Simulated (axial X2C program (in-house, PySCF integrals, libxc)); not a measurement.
SgN⁺: properties at the nuclei

Calculated with an axial X2C code built on PySCF integrals: two-component X2C with atomic mean-field Coulomb and Gaunt terms, Gaussian nuclei, basis Sg dyall-cv3z, N dyall-av3z with contracted cores.

R = 1.708 Å (near the PBE0 minimum at charge 1 of the determinant lowest at the starting distance; the state shown can have its own minimum elsewhere).

Input and command:
```json
{"zs": [106, 7], "q": 1, "bas": ["dyall-cv3z", "dyall-av3z"], "r0": 1.88, "levels": ["PBE0", "HF", "r2SCAN", "LDA", "B3LYP"], "nst": 3}
```
```bash
python soeom.py task.json out
```

Keys: zs atomic numbers; q charge; bas basis sets; r0 starting distance in Å; levels methods; nst determinants followed.

Determinant lowest in the PBE0 search, Ω = 1 (⟨Sz⟩ = -0.97, ⟨Lz⟩ = 1.97 at PBE0), spin on the atoms Sg -1.13, N 0.17:

| level | Eeff magnitude (GV/cm) | Ws magnitude Sg (kHz) | A∥/gI Sg (MHz) | qzz Sg (a.u.) | A∥/gI N (MHz) | qzz N (a.u.) |
| --- | --- | --- | --- | --- | --- | --- |
| PBE0 | 241 | 506 | -27500 | -13.15 | -29.1 | -0.79 |
| HF | 393 | 829 | -29500 | -13.40 | -9.4 | -1.08 |
| r2SCAN | 230 | 482 | -27900 | -13.91 | -22.2 | -0.72 |
| LDA | 203 | 425 | -25500 | -15.20 | -25.6 | -0.70 |
| B3LYP | 220 | 460 | -26400 | -13.71 | -28 | -0.79 |

Determinant 0.18 eV from it at PBE0 and this distance, Ω = 0 (closed shell), highest spinor 50% Sg s, 25% Sg d, 14% N p:

| level | qzz Sg (a.u.) | qzz N (a.u.) |
| --- | --- | --- |
| PBE0 | -21.53 | -0.94 |
| HF | -21.17 | -1.27 |
| r2SCAN | -22.30 | -0.89 |
| LDA | -22.70 | -0.87 |
| B3LYP | -22.16 | -0.96 |

Eeff is the effective electric field on the electron electric dipole moment in this Ω state and Ws the scalar–pseudoscalar constant of the nucleus named (defined with the proton number Z and per Ω); A∥ (defined per Ω) follows by multiplying with gI = μI/(I μN); qzz is the electric field gradient, eQq0 = 234.96 MHz × Q/barn × qzz. The operators were transformed with the bare-nucleus X2C matrices; with these basis sets, hyperfine constants and field gradients can be off by tens of per cent, and where levels differ in sign neither size nor sign is settled.

Question: With Q(14N) = 0.02044 barn (Q from Pyykkö, Mol. Phys. 2018), turn the PBE0 values of the first state into constants in MHz.

Answer: eQq0(14N) = 234.96 × (0.02044) × (-0.79) = -3.79 MHz.

Each state is one determinant with collinear spin, which with several unpaired electrons need not be a pure state. Unrestricted Hartree–Fock can overshoot spin polarisation at the nuclei. With several open shells hyperfine constants can be off by a factor of several. Open-shell Ω = 0 determinants with evenly filled partner blocks cannot be reached by this program, so the Ω shown need not be the lowest component. At B3LYP, LDA a later determinant lies lower. States lie within half an eV, so the first need not be the ground state. Further determinants of the search, some of them spin-mixed, are not shown. Where a field gradient or hyperfine factor spreads by more than a factor of two over the levels, a constant derived from it is not to be relied on. PBE0 term energies can be off by some tenths of an eV.

Timing: of two timed runs behind this (inputs of 2 atoms), the shorter needed 2.1 s of wall time and the longer 3.8 s, on one thread of AMD EPYC 9R45 (Zen 5). The hosts were shared, so the times are rough.
